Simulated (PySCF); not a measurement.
Positional isomers: benzothiophene ethynyl+boryl. Gas-phase values, no solvent. One relaxed conformer stands for each flexible species; it need not be the lowest. Strings in code marks are SMILES.

Computed with PBE0-D3(BJ)/def2-TZVP // PBE0-D3(BJ)/def2-SVP in PySCF. All candidates: neutral, multiplicity 1. Excitations are Tamm–Dancoff values on a coarser integration grid. The basis has no diffuse functions, so Rydberg states are missing or too high.

```json
{
  "HOMO": "-6.56 eV",
  "S1 excitation (TDA)": "3.47 eV",
  "HOMO–LUMO gap": "4.04 eV"
}
```

Identify which member has these values.
A) `Bc1cc(C#C)cc2sccc12`
B) `Bc1cc2sccc2cc1C#C`
C) `Bc1ccc(C#C)c2ccsc12`
D) `Bc1cc(C#C)c2sccc2c1`

C, `Bc1ccc(C#C)c2ccsc12`. The others give `Bc1cc(C#C)cc2sccc12`: -6.58 eV, 3.65 eV, 4.23 eV; `Bc1cc(C#C)c2sccc2c1`: -6.58 eV, 3.78 eV, 4.47 eV; `Bc1cc2sccc2cc1C#C`: -6.59 eV, 3.62 eV, 4.34 eV
